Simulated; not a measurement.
Reaction (formal exchange of groups at the Si–Si bond): `[SiH3]O[SiH]([SiH3])Cl` + `CC#CCF` → `F[SiH](Cl)O[SiH3]` + `CC#CC[SiH3]`

Program: an electronic-structure code. Geometries: PBE0-D4/def2-TZVP. ΔE: electronic, gas phase. CCSD(T)/CBS adds triple-zeta CCSD(T) − MP2 to the extrapolated MP2 energy (def2 sets, frozen cores). DFT in def2-TZVPP. HSE06 is defined as in plane-wave codes. Each species was taken in one conformer, which may not be the lowest.

`[SiH3]O[SiH]([SiH3])Cl`:

```xyz
12

Si   -1.222   -1.276    1.455
O     0.206   -0.991    0.692
Si    1.192    0.164    0.110
Si    0.355    1.084   -1.872
Cl    1.337    1.699    1.484
H    -1.470   -2.736    1.407
H    -2.319   -0.555    0.757
H    -1.147   -0.817    2.864
H     2.547   -0.422   -0.018
H     1.281    2.139   -2.361
H     0.220    0.030   -2.913
H    -0.981    1.681   -1.606
```

`CC#CCF`:

```xyz
10

C    -1.059    1.024    1.442
C    -0.313    0.323    0.417
C     0.305   -0.268   -0.428
C     1.051   -0.965   -1.456
F     1.249   -2.296   -1.128
H    -0.457    1.813    1.898
H    -1.363    0.333    2.231
H    -1.962    1.480    1.028
H     2.036   -0.508   -1.595
H     0.515   -0.935   -2.409
```

`F[SiH](Cl)O[SiH3]`:

Cartesian coordinates in Å:
```
F 0.592 2.442 0.199
Si 0.666 1.041 0.935
Cl 2.546 0.310 0.660
O -0.421 0.045 0.303
Si -0.848 -1.035 -0.865
H 0.408 1.246 2.364
H -2.097 -1.697 -0.420
H -1.077 -0.317 -2.142
H 0.232 -2.036 -1.034
```

`CC#CC[SiH3]`:

Cartesian coordinates in Å:
```
C 2.138 1.597 0.791
C 1.034 0.663 0.677
C 0.119 -0.115 0.598
C -0.988 -1.033 0.434
Si -1.649 -0.964 -1.335
H 3.052 1.087 1.107
H 1.919 2.375 1.526
H 2.342 2.087 -0.165
H -0.681 -2.061 0.655
H -1.803 -0.790 1.124
H -0.575 -1.341 -2.288
H -2.122 0.410 -1.642
H -2.786 -1.914 -1.482
```

(1) Is it downhill or uphill in electronic energy at CCSD(T)/CBS, and by how much? (Best estimate.)

(2) What do these levels give: revPBE-D4, B97M-V, HSE06-D4, ωB97M-V, CCSD/def2-SVP, CCSD/CBS(def2)? (An estimate is asked.)

Largest T1 diagnostic among the species: 0.012.

Answers

(1) Computed: Downhill: ΔE = -2.66 eV.

(2) The calculation gave: revPBE-D4 -2.32, B97M-V -2.55, HSE06-D4 -2.43, ωB97M-V -2.63, CCSD/def2-SVP -2.43, CCSD/CBS(def2) -2.69 eV.

From BLYP to BHLYP (50 % exact exchange), in def2-TZVPP and without D4, ΔE moves by −0.23 eV. At CCSD(T), def2-SVP lies +0.25 eV from the extrapolated value and def2-TZVPP +0.04 eV. Leaving LDA and LC-ωPBE aside and taking each functional with its dispersion term where it has one, the values, not all of them listed here, spread over 0.33 eV, from PBE-QIDH to PBE-D4. LDA lies −0.09 eV from PBE without D4.

Wall times of runs on species here (9 to 13 atoms): revPBE-D4/def2-TZVPP single point (4 runs), 1.5 to 2.8 s each on 2 to 4 threads; LC-wPBE/def2-TZVPP single point (3 runs), 2.3 to 4 s each on 4 threads; CCSD(T)/def2-SVP single point (4 runs), 3.1 to 6 s each on 2 to 4 threads; wB97M-V/def2-TZVPP single point (4 runs), 6.5 to 15 s each on 2 to 4 threads; HSE06-D4/def2-TZVPP single point, 2.4 min on 2 threads; PBE0-D4/def2-TZVP vibrational analysis (4 runs), 1.8 to 4.5 min each on 2 to 4 threads. They ran on various AMD EPYC and Arm Neoverse processors (where recorded). Some hosts were shared with other jobs. The program was a development build.
